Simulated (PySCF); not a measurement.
F2Ga2H4, neutral, multiplicity 1. Atoms are numbered in the order given.

```xyz
8

Ga     0.0000     0.0000     1.5097
Ga     0.0000     0.0000    -1.5097
F      0.0000     1.2413     0.0000
H      1.4386     0.0000     2.1033
H     -1.4386     0.0000     2.1033
F      0.0000    -1.2413     0.0000
H      1.4386     0.0000    -2.1033
H     -1.4386     0.0000    -2.1033
```
Charge 0, spin multiplicity 1.

Geometry optimised at B3LYP-D3(BJ)/def2-SVP. The isomer is the one that the SMILES or the coordinates give; other isomers of the formula were not compared.

Computed with PySCF with IEF-PCM-B3LYP/def2-SVP.

The values are the electrostatic part of the solvation free energy, E(continuum) − E(gas) at the gas-phase geometry, in a cavity of scaled van der Waals radii (PySCF's table); cavitation and dispersion terms are not included. A continuum can't describe solvent molecules that bind to the metal. In vacuum the orbital gap is 7.61 eV. The dipole moment in vacuum is 0.00 D.

Computed values in water (ε = 78.36), chloroform (ε = 4.71), diethylether (ε = 4.24):
| solvent | ε | ΔG(elec) (kcal/mol) | dipole (D) | gap (eV) |
|---|---|---|---|---|
| water | 78.36 | -2.6 | 0.00 | 7.70 |
| chloroform | 4.71 | -1.9 | 0.00 | 7.67 |
| diethylether | 4.24 | -1.8 | 0.00 | 7.67 |
